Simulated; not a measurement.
What each rung costs, and what it gives

Saddle point of CH8AsGaO, closed shell (CH₅GaO ([CH3][O][GaH2]) + AsH₃ → GaAsH₄ ([GaH2][AsH2]) + CH₄O ([CH3][OH]) (still joined by a long Ga–O bond); bonds formed: O2–H6; dative contacts that become bonds: Ga1–As7; bonds broken: H6–As7; bonds weakened to dative contacts: Ga1–O2), PBE0-D4/def2-TZVP structure:

```xyz
12
angstrom
Ga -1.1978 0.0929 1.0243
O 0.6247 0.5442 0.6391
C 0.9001 1.4864 -0.3724
H -1.3495 -0.4560 2.4707
H -2.1859 0.8539 0.0875
H 0.3928 -0.7190 0.0862
As -0.5871 -2.1154 -0.3605
H 0.4785 2.4656 -0.1231
H 1.9823 1.5930 -0.4798
H 0.4851 1.1776 -1.3422
H 0.5422 -2.9799 0.1459
H -0.0853 -1.9432 -1.7757
```

Barriers are electronic and count from the start structure reached by relaxing down the imaginary mode.

Basis: as named in each row; cores frozen in the correlated methods. Filled d shells of the heavier atoms are correlated. The def2 sets are not built for correlating such inner shells, so the correlated values are less sure here. B3LYP uses VWN-RPA correlation. Extrapolation: Hartree–Fock as exp(−7.88 √X), correlation as X^−2.97.

Times are rough, for one single point on 8 threads of a shared host (Arm Neoverse V2).

The estimate by CCSD(T) at an estimated basis limit (MP2 extrapolated from triple and quadruple zeta, plus CCSD(T) − MP2 in triple zeta) is 20.44 kcal/mol.

| method | basis | time (s) | barrier (kcal/mol) | method less estimate |
| --- | --- | --- | --- | --- |
| HF | STO-3G | under 1 | 43.69 | 23.25 |
| SPW92 | def2-SVP | under 1 | 10.30 | -10.14 |
| PBE-D4 | STO-3G | under 1 | 22.15 | 1.71 |
| PBE-D4 | def2-SVP | under 1 | 15.17 | -5.28 |
| B3LYP-D4 | 6-31G | under 1 | 21.21 | 0.77 |
| SPW92 | def2-TZVPP | 1 | 10.98 | -9.47 |
| PBE0-D4 | def2-SVP | 1 | 18.58 | -1.86 |
| PBE-D4 | def2-TZVPP | 2 | 15.65 | -4.79 |
| BLYP-D4 | def2-TZVPP | 2 | 18.81 | -1.64 |
| B3LYP-D4 | def2-TZVPP | 3 | 21.17 | 0.72 |
| BHLYP-D4 | def2-TZVPP | 3 | 25.42 | 4.98 |
| PBE0-D4 | def2-TZVPP | 3 | 18.89 | -1.56 |
| CAM-B3LYP-D4 | def2-TZVPP | 3 | 22.60 | 2.16 |
| r2SCAN-D4 | def2-TZVPP | 3 | 17.48 | -2.97 |
| r2SCAN0-D4 | def2-TZVPP | 4 | 19.85 | -0.59 |
| wB97M-V | def2-SVP | 4 | 20.81 | 0.36 |
| RPA on PBE | def2-TZVPP | 5 | 21.60 | 1.16 |
| B2PLYP | def2-TZVPP | 5 | 21.45 | 1.01 |
| PBE-QIDH | def2-TZVPP | 6 | 20.79 | 0.34 |
| wB97X-V | def2-TZVPP | 6 | 23.03 | 2.59 |
| B97M-V | def2-TZVPP | 8 | 22.39 | 1.95 |
| wB97M-V | def2-TZVPP | 8 | 21.62 | 1.18 |
| CCSD(T) | def2-SVP | 11 | 24.12 | 3.68 |
| MP2 | def2-QZVPP | 24 | 18.97 | -1.48 |
| CCSD(T) | def2-TZVPP | 260 | 21.78 | 1.34 |

All methods are single points on the PBE0-D4 structures.

T1 diagnostic: at most 0.013.

Labels in which every atom is bracketed show which atoms are joined, not bond orders.
